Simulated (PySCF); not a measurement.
Predicted microwave data (PySCF 2.14.0, PBE0-D3(BJ)/def2-SVP geometry optimisation, gas phase) for one isomer of C9H9N:

```
Rotational constants : A = 3468, B = 1036, C = 801.5 MHz
Dipole components    : |μa| = 1.54 D, |μb| = 1.28 D, |μc| = 0.05 D
Inertial defect      : -3.18 u·Å²
κ                    : -0.82
```

Question: Which candidate fits, each taken in the one conformer that was computed?
A. 5-methylindole, `Cc1ccc2[nH]ccc2c1`
B. `[H]/[N:1]=[CH:2]\[c:3]1[cH:4][cH:5][cH:6][c:7]2[c:8]1[CH2:9][CH2:10]2` with N1–C2–C3–C4 180°
C. `C=CC#Cn1ccc(C)c1`
D. 7-methylindole (`Cc1cccc2cc[nH]c12`)
E. `[CH:1]#[C:2]/[C:3]([C:4]#[N:5])=[CH:6]/[CH2:7][C:8](=[CH2:9])[CH3:10]` with C3–C6–C7–C8 -109°, C6–C7–C8–C9 -111°
F. `[CH2:1]=[CH:2]/[CH:3]=[CH:4]/[c:5]1[cH:6][cH:7][cH:8][cH:9][n:10]1` with C1–C2–C3–C4 180°, C3–C4–C5–C6 180°

Answer: A. It is Cc1ccc2[nH]ccc2c1, an asymmetric top. The candidates at the same level (rigid rotor, commonest isotopes):

```csv
SMILES,A (MHz),B (MHz),C (MHz),μa (D),μb (D),μc (D),Δ (u·Å²),point group,rotor
C=CC#Cn1ccc(C)c1,4786,542.5,488.8,0.04,0.08,0.01,-3.18,near Cs,near-prolate asymmetric top
C#C/C(C#N)=C/CC(=C)C,2137,768.5,653.7,1.25,3.37,0.06,-120.91,C1,asymmetric top
[H]/N=C\c1cccc2c1CC2,2004,1389,829.2,2.96,0.10,0.00,-6.44,Cs,asymmetric top
Cc1cccc2cc[nH]c12,2145,1517,893.6,0.70,2.38,0.00,-3.18,Cs,asymmetric top
Cc1ccc2[nH]ccc2c1,3468,1036,801.5,1.54,1.28,0.05,-3.18,–,asymmetric top
C=C/C=C/c1ccccn1,4775,616.5,546.0,1.14,1.17,0.00,0.00,Cs,near-prolate asymmetric top
```

`C#C/C(C#N)=C/CC(=C)C` has A 38 % too low; `[H]/N=C\c1cccc2c1CC2` has A 42 % too low; `C=C/C=C/c1ccccn1` has B 40 % too low; `C=CC#Cn1ccc(C)c1` has B 48 % too low; `Cc1cccc2cc[nH]c12` has B 47 % too high. No structure here is proved a minimum.

Run times: 6 timed runs behind this (PBE0-D3(BJ)/def2-SVP geometry optimisation; inputs of 19 atoms) took 73 s to 2.8 min of wall time each (median 1.9 min), on one thread of Arm Neoverse V1 or Intel Xeon 6975P-C (where recorded). Some hosts were shared with other jobs, which can slow a run.
